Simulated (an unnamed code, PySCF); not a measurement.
Gas-phase reaction 3 R1 + R2 → P1, each structure at its B3LYP-D3(BJ)/def2-TZVP stationary point, reached from a drawn start (curvature not checked).
P1, ClH7O3 (SMILES Cl.O.O.O) (charge 0, multiplicity 1):
| atom | x (Å) | y (Å) | z (Å) |
|---|---|---|---|
| Cl | 2.5158 | 0.1128 | 0.0909 |
| H | 1.4811 | 1.0123 | 0.0733 |
| O | 0.2481 | 1.9146 | 0.0648 |
| H | -0.5397 | 1.3090 | 0.0945 |
| H | 0.1739 | 2.4339 | -0.7432 |
| O | -1.6800 | 0.0709 | 0.1038 |
| H | -1.1464 | -0.7561 | 0.0589 |
| H | -2.2478 | -0.0115 | 0.8763 |
| O | 0.0867 | -1.9980 | 0.0250 |
| H | 0.9352 | -1.5236 | 0.1039 |
| H | 0.1731 | -2.5645 | -0.7485 |
R1: H2O (SMILES O), charge 0, multiplicity 1.
R2, HCl (SMILES Cl) (charge 0, multiplicity 1, Z-matrix in Å and degrees):
```
Cl
H 1 1.2820
```

P less R. No zero-point or thermal terms. One arrangement of each flexible species, with no search for the lowest. No counterpoise correction.

The values were computed with the unnamed code; PySCF for the D3/D4 terms. Each number belongs to the level named beside it.

One of these levels gives -22.39 kcal/mol for the reaction energy. Name it.
A. BHLYP/def2-TZVPPD
B. r2SCAN-D3(BJ)/def2-TZVPPD
C. HF/aug-cc-pV(Q+d)Z
D. revPBE/def2-TZVPPD

A, BHLYP/def2-TZVPPD. The others give -10.81 (HF/aug-cc-pV(Q+d)Z), -19.13 (revPBE/def2-TZVPPD), -28.70 (r2SCAN-D3(BJ)/def2-TZVPPD)
